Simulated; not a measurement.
`B/C=C(\F)Cl` + H₂ → `C=C(F)Cl` + BH₃ at 400 K and 1 bar (hydrogenolysis of a C–B bond).

Gas-phase electronic energies from the program, PBE0-D4/def2-TZVP geometries. CCSD(T)/CBS is the MP2 limit (def2-TZVPP, def2-QZVPP) plus CCSD(T) − MP2 in def2-TZVPP, frozen cores. This one scheme is used for every species.

```tsv
species	CCSD(T)/CBS energy (Eh)	H − E (kJ/mol)	S (J/(mol·K))
`B/C=C(\F)Cl`	-662.22491	149.4	339.9
H₂	-1.17544	38.0	139.0
`C=C(F)Cl`	-636.83922	112.5	301.9
BH₃	-26.55200	82.6	199.4
```

H − E and S are ideal-gas, rigid-rotor, harmonic terms from PBE0-D4/def2-TZVP. For small species the MP2-based limit differs from directly extrapolated CCSD(T) by up to some mEh (0.8 for H₂); such offsets cancel only in part. 1 Eh = 2625.50 kJ/mol, R = 8.31446 J/(mol·K).

Question: By hand: ΔE, ΔH, ΔS and ΔG.

Answer: ΔE = (-636.83922) + (-26.55200) − (-662.22491) − (-1.17544) = 0.00913 Eh = 24.0 kJ/mol. Δ(H − E) = 112.5 + 82.6 − 149.4 − 38.0 = 7.7, so ΔH = 31.7 kJ/mol. ΔS = 301.9 + 199.4 − 339.9 − 139.0 = 22.4 J/(mol·K). ΔG = 31.7 − 400 × (22.4)/1000 = 22.7 kJ/mol.

Question: By hand: the equilibrium constant, and the temperature at which ΔG would vanish if ΔH and ΔS stayed fixed.

Answer: log₁₀ K = −ΔG/(RT ln 10) = -3.0. ΔG = 0 at ΔH/ΔS = 1415 K.

ΔH outweighs TΔS. A doubt of 5 kJ/mol in ΔE shifts log₁₀ K by 0.7 here. These are equilibria of isolated gas molecules and say nothing of rates. Largest T1 diagnostic: 0.012 (customary marks: 0.02 for closed shells, 0.045 for open ones).

Wall-clock times of runs on species here (2 to 8 atoms): PBE0-D4/def2-TZVPP single point (4 runs), 0.05 to 3.2 s each; CCSD(T)/def2-TZVPP single point (4 runs), 0.1 s to 1.7 min each; PBE0-D4/def2-TZVP relaxation (4 runs), 0.15 to 24 s each; PBE0-D4/def2-TZVP vibrational analysis (4 runs), 0.15 s to 2.2 min each. They ran on 2 threads of Arm Neoverse V2 (where recorded). Some hosts were shared, so the times are rough. The program was a development build.
